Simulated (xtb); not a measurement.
xtb input (GFN1-xTB):

```bash
xtb mol.xyz --gfn 1 --opt tight --chrg 0 --uhf 3
```
mol.xyz:
```
2

Hf    -0.00000000    -0.00000000    -0.02567565
H      0.00000000     0.00000000     1.84864666
```

Output:

```
           -------------------------------------------------
          |                Calculation Setup                |
           -------------------------------------------------

           -------------------------------------------------
          |                 G F N 1 - x T B                 |
           -------------------------------------------------

        Reference                      10.1021/acs.jctc.7b00118
      * Hamiltonian:
        H0-scaling (s, p, d)           1.850000    2.250000    2.000000
        zeta-weighting                 0.000000
      * Dispersion:
        s8                             2.400000
        a1                             0.630000
        a2                             5.000000
        s9                             0.000000
      * Repulsion:
        kExp                           1.500000
        rExp                           1.000000
      * Coulomb:
        alpha                          2.000000
        third order                    atomic
        anisotropic                    false
      * Halogen bond correction:
        rad-scale                      1.300000
        damping                        0.440000

          ...................................................
          :                      SETUP                      :
          :.................................................:
          :  # basis functions                  12          :
          :  # atomic orbitals                  11          :
          :  # shells                            5          :
          :  # electrons                         5          :
          :  # halogen bonds                     0          :
          :  max. iterations                   250          :
          :  Hamiltonian                  GFN1-xTB          :
          :  restarted?                      false          :
          :  GBSA solvation                  false          :
          :  PC potential                    false          :
          :  electronic temp.          300.0000000     K    :
          :  accuracy                    1.0000000          :
          :  -> integral cutoff          0.2500000E+02      :
          :  -> integral neglect         0.1000000E-07      :
          :  -> SCF convergence          0.1000000E-05 Eh   :
          :  -> wf. convergence          0.2000000E-04 e    :
          :  Broyden damping             0.4000000          :
          :  net charge                          0          :
          :  unpaired electrons                  3          :
          ...................................................

 iter      E             dE          RMSdq      gap      omega  full diag
   1     -1.3795568 -0.137956E+01  0.739E+00    0.00       0.0  T
   2     -1.3814201 -0.186332E-02  0.429E+00    0.00       1.0  T
   3     -1.3814924 -0.723000E-04  0.333E-01    0.00       1.0  T
   4     -1.3815703 -0.778881E-04  0.159E-02    0.00       4.4  T
   5     -1.3815704 -0.104278E-06  0.797E-03    0.00       8.9  T
   6     -1.3815704 -0.342428E-08  0.342E-05    0.00    2069.5  T
   7     -1.3815704 -0.273559E-12  0.117E-06    0.00   60374.9  T
[...]

   *** convergence criteria satisfied after 3 iterations ***

         #    Occupation            Energy/Eh            Energy/eV
      -------------------------------------------------------------
         1        2.0000           -0.4109169             -11.1816
         2        1.0000           -0.2211233              -6.0171
         3        0.4999           -0.1930489              -5.2531
         4        0.4999           -0.1930489              -5.2531 (HOMO)
         5        0.4999           -0.1930489              -5.2531 (LUMO)
         6        0.4999           -0.1930489              -5.2531
         7        0.0004           -0.1855970              -5.0504
         8                         -0.1361687              -3.7053
         9                         -0.1361687              -3.7053
       ...                                ...                  ...
        11                          0.4679315              12.7331
      -------------------------------------------------------------
                  HL-Gap            0.0000000 Eh            0.0000 eV
             Fermi-level           -0.2545347 Eh           -6.9262 eV

 SCC (total)                   0 d,  0 h,  0 min,  0.001 sec
 SCC setup                      ...        0 min,  0.000 sec (  5.596%)
 Dispersion                     ...        0 min,  0.000 sec (  1.076%)
 classical contributions        ...        0 min,  0.000 sec (  0.433%)
 integral evaluation            ...        0 min,  0.000 sec ( 42.416%)
 iterations                     ...        0 min,  0.000 sec ( 18.165%)
 molecular gradient             ...        0 min,  0.000 sec ( 24.616%)
 printout                       ...        0 min,  0.000 sec (  6.464%)

         :::::::::::::::::::::::::::::::::::::::::::::::::::::
         ::                     SUMMARY                     ::
         :::::::::::::::::::::::::::::::::::::::::::::::::::::
         :: total energy              -1.380334119766 Eh    ::
         :: gradient norm              0.000004969910 Eh/a0 ::
         :: HOMO-LUMO gap              0.000000000000 eV    ::
         ::.................................................::
         :: SCC energy                -1.383177256698 Eh    ::
         :: -> electrostatic           0.019688488137 Eh    ::
         :: repulsion energy           0.003015353022 Eh    ::
         :: dispersion energy         -0.000172216090 Eh    ::
         :: halogen bond corr.         0.000000000000 Eh    ::
         :: add. restraining           0.000000000000 Eh    ::
         :: total charge              -0.000000000035 e     ::
         :::::::::::::::::::::::::::::::::::::::::::::::::::::

           -------------------------------------------------
          |                Property Printout                |
           -------------------------------------------------

    * Orbital Energies and Occupations

         #    Occupation            Energy/Eh            Energy/eV
      -------------------------------------------------------------
         1        2.0000           -0.4109169             -11.1816
         2        1.0000           -0.2211233              -6.0171
         3        0.4999           -0.1930489              -5.2531
         4        0.4999           -0.1930489              -5.2531 (HOMO)
         5        0.4999           -0.1930489              -5.2531 (LUMO)
         6        0.4999           -0.1930489              -5.2531
         7        0.0004           -0.1855970              -5.0504
         8                         -0.1361687              -3.7053
         9                         -0.1361687              -3.7053
        10                          0.0052903               0.1440
        11                          0.4679315              12.7331
      -------------------------------------------------------------
                  HL-Gap            0.0000000 Eh            0.0000 eV
             Fermi-level           -0.2545347 Eh           -6.9262 eV

  Mulliken/CM5 charges         n(s)   n(p)   n(d)
     1Hf    0.32480  0.31671   1.022  0.487  2.166
     2H    -0.32480 -0.31671   1.325  0.000  0.000

Wiberg/Mayer (AO) data.
largest (>0.10) Wiberg bond orders for each atom

 ---------------------------------------------------------------------------
     #   Z sym  total        # sym  WBO       # sym  WBO       # sym  WBO
 ---------------------------------------------------------------------------
     1  72 Hf   0.936 --     2 H    0.936
     2   1 H    0.936 --     1 Hf   0.936
 ---------------------------------------------------------------------------

Topologies differ in total number of bonds
Writing topology from bond orders to xtbtopo.mol

 dipole moment from electron density (au)
     X       Y       Z
   0.0000  -0.0000  -1.7851  total (Debye):    4.537

           -------------------------------------------------
          |                Geometry Summary                 |
           -------------------------------------------------

      molecular mass/u    :      179.4929195
   center of mass at/Å    :        0.0000000      -0.0000000       0.0161975
  moments of inertia/u·Å² :        0.1253006E-58   0.3286891E+01   0.3286891E+01
rotational constants/cm⁻¹ :        0.1345376E+61   0.5128747E+01   0.5128747E+01

optimized geometry written to: xtbopt.xyz

           -------------------------------------------------
          | TOTAL ENERGY               -1.380334119766 Eh   |
          | GRADIENT NORM               0.000004969910 Eh/α |
          | HOMO-LUMO GAP               0.000000000000 eV   |
           -------------------------------------------------

------------------------------------------------------------------------
------------------------------------------------------------------------
 total:
 SCF:
Note: The following floating-point exceptions are signalling: IEEE_DENORMAL
normal termination of xtb
 ANC optimizer:
```
